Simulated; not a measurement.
Reaction (ligand exchange at a B–C bond): `BCOC(F)F` + `[NH2][AlH][OH]` → `B[O][AlH][NH2]` + `COC(F)F`

Calculated with an electronic-structure code (gas phase, PBE0-D4/def2-TZVP geometries, no zero-point term in ΔE). CBS: MP2 limit from def2 TZ/QZ plus the TZ coupled-cluster correction, frozen cores. This one scheme is used for every species. Functionals use def2-TZVPP. HSE06 is defined as in plane-wave codes. One conformer a species, not always the lowest.

Task: Is it downhill or uphill in electronic energy at CCSD(T)/CBS, and by how much? (An estimate is asked.)

Result: The calculation gave: Downhill: ΔE = -145.0 kJ/mol.

Task: What do these levels give: LDA (SPW92), r2SCAN-D4, PBE0-D4, BHLYP-D4, ωB97M-V, revPBE, r2SCANh, r2SCAN0, HSE06, HF/def2-SVP, MP2/def2-SVP, HF/def2-QZVPP? (An estimate is asked.)

Result: Computed: LDA (SPW92) -140.1, r2SCAN-D4 -145.3, PBE0-D4 -142.6, BHLYP-D4 -154.8, ωB97M-V -144.8, revPBE -141.9, r2SCANh -146.3, r2SCAN0 -147.3, HSE06 -143.7, HF/def2-SVP -175.9, MP2/def2-SVP -172.1, HF/def2-QZVPP -163.2 kJ/mol.

Largest T1 diagnostic among the species: 0.013.

In def2-TZVPP, CCSD(T) changes the Hartree–Fock value by +14.8 kJ/mol (the triples alone add +1.1 kJ/mol) and MP2 changes it by +14.3 kJ/mol. At CCSD(T), def2-SVP lies −26.8 kJ/mol from the extrapolated value and def2-TZVPP −2.7 kJ/mol. Leaving LDA and LC-ωPBE aside and taking each functional with its dispersion term where it has one, the values, not all of them listed here, spread over 16.9 kJ/mol, from BHLYP-D4 to revPBE-D4.

Wall times of runs on species here (7 to 11 atoms): revPBE-D4/def2-TZVPP single point (4 runs), 1.6 to 2.2 s each on 2 to 4 threads; PBE0-D4/def2-TZVP vibrational analysis (4 runs), 47 s to 2.1 min each on 2 to 4 threads, plus one NVIDIA H100 GPU for one of the runs. They ran on various AMD EPYC and Arm Neoverse processors (where recorded). Some hosts and some GPUs were shared with other jobs. The program was a development build.
